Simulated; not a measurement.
This geometry of C$_{2}$H$_{6}$AlNO (11 atoms, charge 0, multiplicity 1) is a first-order saddle point.

These are results of RKS LDA/6-31G*, not measurements.

```xyz
11
Properties=species:S:1:pos:R:3
C -0.869 -0.836 0.685
N 0.032 -0.007 -0.101
Al 1.016 1.364 0.572
C 0.109 -0.318 -1.440
O -0.507 -1.212 -1.995
H -0.322 -1.397 1.465
H -1.350 -1.554 -0.005
H -1.648 -0.226 1.177
H 0.847 1.643 2.133
H 1.939 2.131 -0.479
H 0.818 0.355 -1.992
```

**Question.** Which two structures does it join? (They come from a converged band through this point; their orientation in space is the band's.)

**Answer.** No bond is made or broken. The dihedral H8–C1–N2–Al3 goes from 121 to 0°. The two ends are copies of one structure, up to a mirror image or an exchange of like atoms.

First end point:

```xyz
11
Properties=species:S:1:pos:R:3
C -0.926 -0.755 0.666
N 0.024 0.023 -0.108
Al 1.449 0.899 0.598
C -0.239 0.054 -1.456
O -1.181 -0.514 -1.981
H -0.652 -0.724 1.735
H -0.942 -1.805 0.319
H -1.950 -0.359 0.535
H 1.607 0.766 2.180
H 2.368 1.694 -0.434
H 0.507 0.663 -2.033
```

Last end point:

```xyz
11
Properties=species:S:1:pos:R:3
C -0.857 -0.826 0.674
N 0.049 -0.002 -0.106
Al 0.907 1.464 0.535
C 0.215 -0.421 -1.403
O -0.337 -1.397 -1.881
H -0.498 -1.871 0.708
H -1.860 -0.846 0.210
H -0.934 -0.428 1.701
H 0.603 1.812 2.061
H 1.858 2.227 -0.493
H 0.920 0.230 -1.986
```

**Question.** How far does it lie above each of them?

**Answer.** 0.9 kcal/mol above the first and 0.9 kcal/mol above the second. This is the barrier of this one path; another mechanism may lie lower.

Run time: 95 s on 1 thread of Arm Neoverse V1, on a shared host, peak memory 0.12 GiB.
